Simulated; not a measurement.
Problem. Valence configurations of neutral uranium (all share [Rn]). All-electron calculation, scalar-relativistic Kohn-Sham, r2SCAN, spin-polarised, spherical densities, finite nucleus; open shells are filled with parallel spins first (spin-orbit coupling, left out, can overturn this in heavy ions); meta-GGA in the generalised Kohn-Sham scheme; Fermi nuclear charge, rms radius 5.8571 fm. Program: a radial shooting solver on a logarithmic mesh with Libxc functionals. Order these by energy: 5f2 6d2 7s2; 5f4 6d0.5 7s1.5; 5f3.5 6d0.5 7s2; 5f3 7s2 7p1; 5f3 6d1 7s1 7p1; 5f2 6d1 7s2 7p1; 5f2 6d3 7s1; 5f1 6d1 7s2 7p2; 5f1 6d3 7s2; 5f3 6d1 7s2.

Solution. From the lowest, in eV above it: 5f3.5 6d0.5 7s2 0.000; 5f3 6d1 7s2 0.434; 5f4 6d0.5 7s1.5 0.740; 5f3 7s2 7p1 2.192; 5f2 6d3 7s1 2.263; 5f3 6d1 7s1 7p1 2.305; 5f2 6d2 7s2 2.652; 5f2 6d1 7s2 7p1 5.407; 5f1 6d3 7s2 6.781; 5f1 6d1 7s2 7p2 14.932. NIST lists [Rn] 5f3 6d1 7s2 as the ground configuration; this level of theory puts 5f3.5 6d0.5 7s2 lower, by 0.434 eV. The energies are those of spherical high-spin densities, not of single terms.

Run times: 10 timed runs behind this took 0.26 to 0.33 s of wall time each (median 0.28 s), on one thread of Arm Neoverse V2. The hosts were shared with other jobs.
